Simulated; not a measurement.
All-electron atom: Fm21+ in [Xe] 4f14 5d10 6s1.

All-electron calculation, scalar-relativistic Kohn-Sham, SCAN, spin-polarised, spherical densities, finite nucleus; open shells are filled with parallel spins first (spin-orbit coupling, left out, can overturn this in heavy ions); meta-GGA in the generalised Kohn-Sham scheme; Fermi nuclear charge, rms radius 5.89 fm (estimated from 0.836 A^(1/3) + 0.57 fm). Program: a radial shooting solver on a logarithmic mesh with Libxc functionals.

Energy parts (eV):
part                       energy
total                  -940262.98
kinetic                1149826.48
electron-nucleus      -2381596.91
Hartree                 305990.15
exchange-correlation    -14482.70

Orbitals (lengths in bohr, moments of r in powers of bohr):
1s up: occ. 1; eigenvalue (eV) -143191.6; <r^2> 0.0002050; <1/r> 143.8
1s down: occ. 1; eigenvalue (eV) -143191.4; <r^2> 0.0002050; <1/r> 143.7
2s up: occ. 1; eigenvalue (eV) -28103.23; <r^2> 0.003024; <1/r> 33.98
2s down: occ. 1; eigenvalue (eV) -28103.09; <r^2> 0.003024; <1/r> 33.98
2p up: occ. 3; eigenvalue (eV) -22680.80; <r^2> 0.002844; <1/r> 26.92
2p down: occ. 3; eigenvalue (eV) -22680.65; <r^2> 0.002844; <1/r> 26.92
3s up: occ. 1; eigenvalue (eV) -7660.178; <r^2> 0.01940; <1/r> 12.41
3s down: occ. 1; eigenvalue (eV) -7660.094; <r^2> 0.01940; <1/r> 12.41
3p up: occ. 3; eigenvalue (eV) -6178.398; <r^2> 0.02159; <1/r> 10.46
3p down: occ. 3; eigenvalue (eV) -6178.305; <r^2> 0.02159; <1/r> 10.46
3d up: occ. 5; eigenvalue (eV) -5051.594; <r^2> 0.01815; <1/r> 9.591
3d down: occ. 5; eigenvalue (eV) -5051.464; <r^2> 0.01815; <1/r> 9.591
4s up: occ. 1; eigenvalue (eV) -2401.933; <r^2> 0.08764; <1/r> 5.446
4s down: occ. 1; eigenvalue (eV) -2401.827; <r^2> 0.08764; <1/r> 5.446
4p up: occ. 3; eigenvalue (eV) -1916.889; <r^2> 0.1046; <1/r> 4.686
4p down: occ. 3; eigenvalue (eV) -1916.797; <r^2> 0.1046; <1/r> 4.686
4d up: occ. 5; eigenvalue (eV) -1484.793; <r^2> 0.1128; <1/r> 4.228
4d down: occ. 5; eigenvalue (eV) -1484.634; <r^2> 0.1128; <1/r> 4.229
4f up: occ. 7; eigenvalue (eV) -1050.955; <r^2> 0.1059; <1/r> 3.893
4f down: occ. 7; eigenvalue (eV) -1050.734; <r^2> 0.1058; <1/r> 3.893
5s up: occ. 1; eigenvalue (eV) -904.1871; <r^2> 0.3461; <1/r> 2.560
5s down: occ. 1; eigenvalue (eV) -904.1618; <r^2> 0.3462; <1/r> 2.559
5p up: occ. 3; eigenvalue (eV) -742.7711; <r^2> 0.4304; <1/r> 2.218
5p down: occ. 3; eigenvalue (eV) -742.6660; <r^2> 0.4296; <1/r> 2.219
5d up: occ. 5; eigenvalue (eV) -584.6723; <r^2> 0.5305; <1/r> 1.945
5d down: occ. 5; eigenvalue (eV) -584.0499; <r^2> 0.5273; <1/r> 1.950
6s up: occ. 1; eigenvalue (eV) -447.7851; <r^2> 1.136; <1/r> 1.367

The highest occupied level is 6s up at -447.79 eV. For comparison, the ionisation energy in NIST's Atomic Spectra Database is 453 eV (theoretical). In exact Kohn-Sham theory the highest level is minus the ionisation energy, but local and semilocal functionals leave it too shallow, through self-interaction and a potential that decays too fast; potentials with the right tail come closer. The spin density at the nucleus is 6015 e/bohr^3 (1s 17, 2s 7, 3s 12, 4s 13, 5s 16, 6s 5950). The electron density at the nucleus is 1.368e+07 e/bohr^3 (large components only). Spin moment in Bohr magnetons: 1. The density falls to 0.001 e/bohr^3 at r = 1.85 bohr. Summed over all electrons, <r^2> = 13.48 bohr^2, which gives a Langevin (diamagnetic) susceptibility term of -10.7 x 10^-6 cm^3/mol.

Empty levels of this run are not shown, since the potential may be unsettled where no density lies.

The run behind this took 0.27 s of wall time on one thread (processor not recorded).
